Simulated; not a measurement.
Saddle point of CH₁₀OSi₂, closed shell (CH₆Si ([CH3][SiH3]) + SiH₄O ([OH][SiH3]) → CH₈OSi₂ ([CH3][SiH2][O][SiH3]) + H₂; bonds formed: Si1–O7, H2–H6; bonds broken: Si1–H2, H6–O7), PBE0-D4/def2-TZVP structure:

```
14
angstrom
Si -0.5376 0.0462 -0.7681
H -0.5563 1.7134 -0.3370
H 0.0309 -1.3581 -0.8294
H -0.3554 0.4634 -2.1878
C -2.2921 -0.2321 -0.1877
H 0.3570 1.3663 0.3553
O 0.7773 0.3823 0.5464
Si 2.3099 -0.2501 0.8265
H -2.2956 -0.3858 0.8953
H -2.9307 0.6244 -0.4080
H -2.7085 -1.1300 -0.6509
H 3.0157 -0.4387 -0.4617
H 3.0216 0.7381 1.6695
H 2.1635 -1.5392 1.5376
```

Energies are electronic, without zero-point energy. Barriers and step energies count from the start structure reached by relaxing down the imaginary mode; all methods use the PBE0-D4 structures, on which another method's saddle can fall below an end. Computed with an electronic-structure code (basis: def2-TZVPP, with def2-QZVPP for the basis limit); correlated methods freeze the cores. B3LYP uses VWN-RPA correlation. Extrapolation: Hartree–Fock as exp(−7.88 √X), correlation as X^−2.97.

| method | barrier (kJ/mol) | step energy (kJ/mol) |
| --- | --- | --- |
| SPW92 | 104.6 | -68.7 |
| PBE-D4 | 136.8 | -72.5 |
| BLYP-D4 | 151.0 | -83.3 |
| r2SCAN-D4 | 145.0 | -84.8 |
| B97M-V | 153.4 | -82.2 |
| PBE0-D4 | 149.6 | -75.8 |
| B3LYP-D4 | ? | -84.8 |
| r2SCAN0-D4 | 153.8 | -84.8 |
| BHLYP-D4 | ? | -89.4 |
| CAM-B3LYP-D4 | 162.1 | -85.2 |
| wB97X-V | 162.9 | -82.1 |
| wB97M-V | 157.2 | -83.3 |
| B2PLYP | ? | -84.9 |
| PBE-QIDH | 158.6 | -82.5 |
| RPA on PBE | 168.3 | -82.5 |
| HF | 221.0 | -89.3 |
| MP2 | 159.4 | -90.3 |
| CCSD | 174.6 | -83.5 |
| CCSD(T) | 165.6 | -83.6 |

(1) Fill in the withheld barriers. (An estimate is asked for; the value comes from the calculation.)

The T1 diagnostic stays at or below 0.012.

Results:

(1) Computed: B2PLYP 165.6; B3LYP-D4 159.8; BHLYP-D4 173.8 kJ/mol. Each is the energy of the saddle less that of the start structure, by the same method.

For comparison, the barrier by CCSD(T) at an estimated basis limit (MP2 extrapolated from triple and quadruple zeta, plus CCSD(T) − MP2 in triple zeta) is 162.7 kJ/mol.

Labels in which every atom is bracketed show which atoms are joined, not bond orders.

For scale, one of the runs: CCSD(T)/def2-TZVPP, 286 basis functions, launched by `dft run in.yaml --threads 8 --pin off --events-out ev --progress --plain --max-ram 19148MiB`. Time: 2 min of wall clock on 8 CPU threads of an Arm Neoverse V1; the host was shared. Peak host memory: 8.3 GiB.
